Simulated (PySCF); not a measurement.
NMR data simulated for an unnamed compound:

¹H NMR (300 MHz, computed): δ 6.76 (m, 1H), 6.64 (m, 1H), 6.47 (m, 1H), 6.46 (m, 1H), 6.45 (m, 1H), 6.35 (m, 1H), 5.38 (d, 2H).

¹³C{¹H} NMR (computed): δ 165.4 (C), 147.6 (CH2), 139.8 (CH), 125.0 (CH), 110.0 (CH), 107.3 (CH).

[PySCF 2.14: NMR shieldings at PBE0/pcSseg-1/GIAO; geometry: GFN2-xTB; gas phase; relativity neglected; a single conformation; one averaged value for each set of equivalent atoms]

Referencing at the same level of theory: ¹H (σ = 31.72 ppm) and ¹³C (σ = 186.93 ppm) against TMS.

Q: Which of these does the molecule contain: a tert-butyl group, a Si–CH3 group, a vinyl group CH=CH2, a Si–H bond, an N-methyl group, a heteroaromatic ring?

A: 
- A tert-butyl group: no.
- A Si–CH3 group: no.
- A vinyl group CH=CH2: yes (δC 147.6, 139.8; δH 6.47 (m), 6.76 (m), 6.64 (m)).
- A Si–H bond: yes (δH 5.38 (d)).
- An N-methyl group: no.
- A heteroaromatic ring: yes.

The data belong to SMILES FC1=CN([SiH2]C=C)C=C1, C$_{6}$H$_{8}$FNSi; they needn't prove each group on their own.

Carbon signals by region: 1 in the far downfield region (above 160 ppm), 5 in the sp2 and nitrile region (100–160 ppm). Above 160 ppm: 165.4, aromatic carbon bearing fluorine.

Splittings by ¹⁹F in the carbon and heteronuclear signals aren't shown, as no couplings were computed. Shifts are as computed. Against solution values, carbons near 30 ppm lie about +3 ppm off and those near 130 ppm about +5 ppm. Of 1211 compounds with measured shifts, 218 miss one by over three times the rms of a fit or turn the order of signals round; such compounds aren't used in these exercises. Multiplicities follow the n + 1 count of equivalent neighbours, as no J values were calculated; m marks all less simple cases, F and P coupling included.

Timing: the PBE0/pcSseg-1 NMR shielding run behind this (17 atoms in its input) took 48 s on one thread (processor not recorded).
